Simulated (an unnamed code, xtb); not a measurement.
One start, two levels: [Ge(OH)4]+, ligands placed rigidly round Ge2: square pyramidal cap.

```xyz
9

O     -0.0289     1.1297    -1.0210
Ge     0.2787     0.4575     0.5366
O     -1.4297     0.2495     0.4435
O      0.1362    -1.1670     1.0886
O      1.5345    -0.2873    -0.3730
H     -0.4603     0.5507    -1.6457
H     -1.9309     1.0524     0.3184
H      0.6158    -1.3738     1.8877
H      1.2849    -0.6115    -1.2352
```
Charge +1, spin multiplicity 2.

With GFN2-xTB as run in xtb the first stationary point (minimum) lies 437.1 kJ/mol below the start; the intended bonds are there, in a shape that is tetrahedral; point group S4.

Question: What does PBE0/def2-TZVP, unrestricted (unnamed code) give from the same start?

Answer: The same connectivity: the first stationary point (minimum) lies 511.9 kJ/mol below the start; the intended bonds are there, in a shape that is four-coordinate with largest angles of 119° and 119°; point group Cs.
Distances (Å): O1–Ge2 1.825, O1–H6 0.974, Ge2–O3 1.697, Ge2–O4 1.705, Ge2–O5 1.825, O3–H7 0.966, O4–H8 0.963, O5–H9 0.974; angles (°): Ge2–O1–H6 119.8, O1–Ge2–O3 112.8, O1–Ge2–O4 119.2, O1–Ge2–O5 77.4, O3–Ge2–O4 111.5, O3–Ge2–O5 112.8, O4–Ge2–O5 119.2, Ge2–O3–H7 117.4, Ge2–O4–H8 120.3, Ge2–O5–H9 119.8. GFN2-xTB: This xTB method has no spin polarisation; the multiplicity only sets the occupations.
PBE0: Another start of this set ends 24.35 kJ/mol lower at this level (four-coordinate with largest angles of 128° and 111°; that end against this one: sorted bond angles differing by up to 9°; H–O–Ge–O torsions 24/29/79° against 26/43/46°; C2).
PBE0: <S²> = 0.76. Bonds are judged by distance (1.2 times the sum of covalent radii, 1.32 for bridging hydrogen, 1.5 where pieces are held stiffly; atoms across a flat four-ring of two O, N, S or halogen bridges, and doubly bridged s-block atoms, are not joined).
